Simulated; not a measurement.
Coulomb parameter of the 5f shell of neutral curium in the model configuration [Rn] 5f6 6d1 7s2 7p1, as a second difference U = [E(n + 0.25) + E(n - 0.25) - 2 E(n)] / (0.25)^2 with all orbitals relaxed. "Bare": the charge of the atom changes with n. "Screened": the 7p shell takes up the change at fixed total charge, which measures U(5f,5f) + U(7p,7p) - 2 U(5f,7p). All-electron calculation, scalar-relativistic Kohn-Sham, BLYP, spin-unpolarised, spherical densities, finite nucleus; Fermi nuclear charge, rms radius 5.8153 fm. Program: a radial shooting solver on a logarithmic mesh with Libxc functionals.

case	configuration	E - E(n) (eV)
start	[Rn] 5f6 6d1 7s2 7p1	0.000
bare +0.25	[Rn] 5f6.25 6d1 7s2 7p1	-2.950
bare -0.25	[Rn] 5f5.75 6d1 7s2 7p1	3.664
screened +0.25	[Rn] 5f6.25 6d1 7s2 7p0.75	-2.638
screened -0.25	[Rn] 5f5.75 6d1 7s2 7p1.25	3.014

U(bare) = 11.422 eV, U(screened by 7p) = 6.015 eV, against the Slater integral F0(5f,5f) = 21.137 eV with frozen orbitals. The step up makes a negative ion, whose loosely bound charge lowers the bare value.

Time and hardware: 5 timed runs behind this took 0.28 to 0.3 s of wall time each (median 0.29 s), on one thread (processor not recorded).
